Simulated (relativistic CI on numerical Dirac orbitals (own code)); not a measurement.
## Mc¹⁷⁺: q coefficients and field-shift factors

Computed by Dirac-Coulomb-Breit CI, KLI orbitals optimised for each configuration, derivatives by finite differences, unscaled Slater integrals, QED left out (own radial code, finite nucleus).

CI space (outside the closed core [Xe] 4f14 5d10): 5f¹²6s²6p⁶, 5f¹⁴6s²6p⁴, 5f¹³6s²6p⁵, 5f¹⁴6p⁶, 5f¹³6s6p⁶, 5f¹⁴6s6p⁵, 5f¹³6s²6p⁴6d, 5f¹³6s6p⁵6d. Levels of other configurations are missing.

With x = (α/α₀)² − 1 an excitation energy changes as ω = ω₀ + qx; K = 2q/ω₀ is the relative enhancement. Terms are leading LS components, so labels can repeat. The field-shift factor is F = δν/δ⟨r²⟩ for the transition from the lowest level.

Lowest level 5f¹⁴6s²6p⁴ ³P2.

```
            Level  ω₀ (cm⁻¹)   q (cm⁻¹)       K  F (GHz/fm²)
   5f¹⁴6s²6p⁴ ¹S0      32230       5132   0.318        -31.7
   5f¹³6s²6p⁵ ³F4     459862    -301600   -1.31          285
   5f¹³6s²6p⁵ ¹F3     461036    -302300   -1.31          282
   5f¹³6s²6p⁵ ³G5     465815    -304200   -1.31          287
   5f¹³6s²6p⁵ ¹D2     482175    -275800   -1.14          232
   5f¹³6s²6p⁵ ³F3     520745    -249200  -0.957          333
   5f¹³6s²6p⁵ ³F2     529190    -216100  -0.817          262
   5f¹³6s²6p⁵ ³G4     538909    -248400  -0.922          335
   5f¹³6s²6p⁵ ³D1     542071    -234200  -0.864          313
   5f¹⁴6s²6p⁴ ³P1     566228  1.114e+06    3.93        -2820
   5f¹⁴6s²6p⁴ ¹D2     583935  1.063e+06    3.64        -2690
5f¹³6s²6p⁴6d ⁵D°4     945646    -277300  -0.586          528
   5f¹²6s²6p⁶ ³H6     947450    -619800   -1.31          640
5f¹³6s²6p⁴6d ³D°3     948655    -279100  -0.588          536
   5f¹⁴6s6p⁵ ³P°2     949335     585900    1.23        -6590
   5f¹²6s²6p⁶ ³F4     953905    -619100    -1.3          636
5f¹³6s²6p⁴6d ³H°5     958999    -278700  -0.581          533
5f¹³6s²6p⁴6d ³H°6     961278    -276600  -0.576          536
5f¹³6s²6p⁴6d ³G°3     961775    -272900  -0.567          524
5f¹³6s²6p⁴6d ³G°4     962002    -273100  -0.568          528
5f¹³6s²6p⁴6d ³G°5     963948    -273800  -0.568          537
5f¹³6s²6p⁴6d ³P°0     964857    -277600  -0.575          533
5f¹³6s²6p⁴6d ³D°1     965791    -174200  -0.361         -210
```

At this charge transitions that keep the count of f electrons are usually good to a few per cent. Levels that differ in their count of f electrons can be misplaced by several ten thousand cm⁻¹, since the correlation energy of f electrons is missing or only estimated; rates across such gaps can be off by orders of magnitude.
